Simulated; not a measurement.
Cost and result up the ladder for Ru₃C₉Se₂O₉ (relaxed from a model of Ru3(CO)9Se2, whose bonding it doesn't keep) (23 atoms). The state is a singlet with charge 0. Geometry: PBE-D4/def2-SVP.

```xyz
23

Ru   -0.4371   -1.1167   -0.6841
C    -1.7239   -2.3168    0.0073
O    -2.5028   -3.0546    0.4461
C     0.7269   -2.4858   -1.2716
O     1.4472   -3.3262   -1.6156
C    -1.2866   -0.7955   -2.3495
O    -1.8217   -0.7431   -3.3808
Ru    0.9022   -0.5373    1.7690
C     1.5968    0.7854    2.9133
O     2.0176    1.6175    3.6029
C     2.4043   -1.7069    1.7980
O     3.3192   -2.4176    1.8082
C    -0.0291   -1.5463    3.0880
O    -0.6022   -2.1588    3.8872
Ru   -0.4236    1.7370   -1.0141
C    -2.1982    2.2998   -1.4527
O    -3.2732    2.6460   -1.7026
C     0.2582    2.1386   -2.7554
O     0.6847    2.3863   -3.8018
C     0.1117    3.3328   -0.2032
O     0.4537    4.3082    0.3205
Se    1.6434    0.3809   -0.4764
Se   -1.2675    0.5732    1.0674
```

The program on 2 threads of AMD EPYC 7R13 on a shared host and a share (18 GiB) of an NVIDIA H100 80GB HBM3. Times are rough, and most runs start from the orbitals of an earlier one. PBE0-D4/def2-TZVP serves as the yardstick here, not as an exact answer. Differences are given only for rows in sets of like size (and for xTB, whose basis is part of the method), since another set adds its own error. Binding counts from free atoms at the same level (Ru quintet, C triplet, O triplet, Se triplet; other spins of the atoms weren't run), without zero-point energy or a counterpoise term.

In the def2 sets Ru takes a core potential; there is no spin–orbit coupling. B3LYP takes the VWN-RPA correlation. Correlated methods freeze 36 core orbitals; core or outer-core shells of Ru, Se are correlated, in sets that lack core-valence functions. The rows differ in basis, and correlated rows in double-zeta sets carry the largest basis error. Single mean-field runs in def2-SVP, def2-TZVP are fitted with def2-universal-jkfit.

Correlated methods converge slowly with the basis, most of all in double-zeta sets.

```
                             level  functions  wall time  binding energy per atom (eV)  difference from PBE0-D4/def2-TZVP (eV)                         remarks
                   PBE-D4/def2-SVP        409      2.7 s                          6.30                                       –                               –
                  PBE0-D4/def2-SVP        409      3.1 s                          5.84                                       –                               –
                  PBE-D4/def2-TZVP        774      4.2 s                          6.21                                    0.44                               –
                B3LYP-D4/def2-TZVP        774      4.5 s                          5.69                                   -0.08                               –
               r2SCAN-D4/def2-TZVP        774      5.5 s                          5.87                                    0.11                               –
                      MP2/def2-SVP        409        6 s                          6.05                                       –  test for broken spin undecided
   PBE0-D4/def2-TZVP (with forces)        774      6.5 s                          5.76                                    0.00                               –
                  RPA@PBE/def2-SVP        409      7.5 s                          5.25                                       –                               –
                PBE-QIDH/def2-TZVP        774        8 s                          5.77                                    0.00  test for broken spin undecided
r2SCANh-D4/def2-TZVP (with forces)        774      8.6 s                          5.72                                   -0.04                               –
```
